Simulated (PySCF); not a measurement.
Someone meant to run CASSCF(2,4)/STO-3G run with PySCF on C3H10BFOSi, singlet, geometry from GFN2-xTB.

Input for PySCF:
```python
from pyscf import gto, scf, mcscf
import numpy

mol = gto.M(
    atom='''
B     1.44921623   -0.30152491    1.59822142
F     0.92350675    0.54358106    2.49121184
H     2.41841154   -0.88126650    1.92071108
O     0.88907005   -0.45511575    0.42805156
Si   -0.33291587   -0.04851069   -0.60688612
C    -1.40666097    1.36754187    0.08000099
C     0.55875045    0.46224576   -2.21000127
C    -1.34043215   -1.65046449   -0.82195274
H    -2.22107041    1.62347026   -0.59087240
H    -0.81610569    2.26629860    0.23797248
H    -1.84146040    1.09851911    1.03908640
H     1.15543916    1.35939982   -2.07019200
H    -0.15356717    0.66302974   -3.00376474
H     1.22594539   -0.32148198   -2.55721608
H    -1.82532530   -1.94652344    0.10425589
H    -0.70688205   -2.47519583   -1.13596287
H    -2.11470929   -1.52671812   -1.57232020
''',
    basis='sto-3g',
    verbose=3,
)

mf = scf.RHF(mol)
mf.kernel()
mc = mcscf.CASSCF(mf, 4, 2)
mc.fix_spin_(ss=0.0)
mc.max_cycle_macro = 1
mc.kernel()
occ = numpy.linalg.eigvalsh(mc.fcisolver.make_rdm1(mc.ci, mc.ncas, mc.nelecas))[::-1]
ss = mc.fcisolver.spin_square(mc.ci, mc.ncas, mc.nelecas)[0]
print('natural occupations', occ.round(4), ' <S^2>', round(ss, 4))
```

Output, abridged:

```
converged SCF energy = -600.111693219888
CASSCF energy = -600.114456863981
CASCI E = -600.114456863981  E(CI) = -1.12461482240371  S^2 = 0.0000000
natural occupations [1.9954e+00 4.2000e-03 4.0000e-04 0.0000e+00]  <S^2> 0.0
```

**Question.** Why isn't this the intended calculation, and what should change?

**Answer.** max_cycle_macro is too small. The orbital optimisation stops after one macro iteration, unconverged, at -600.11446 Eh. The lines shown carry no warning of this, so check `mc.converged`. Mend: leave the default.
```diff
 mc.fix_spin_(ss=0.0)
-mc.max_cycle_macro = 1
 mc.kernel()
```
The mended run converges to -600.12568 Eh.
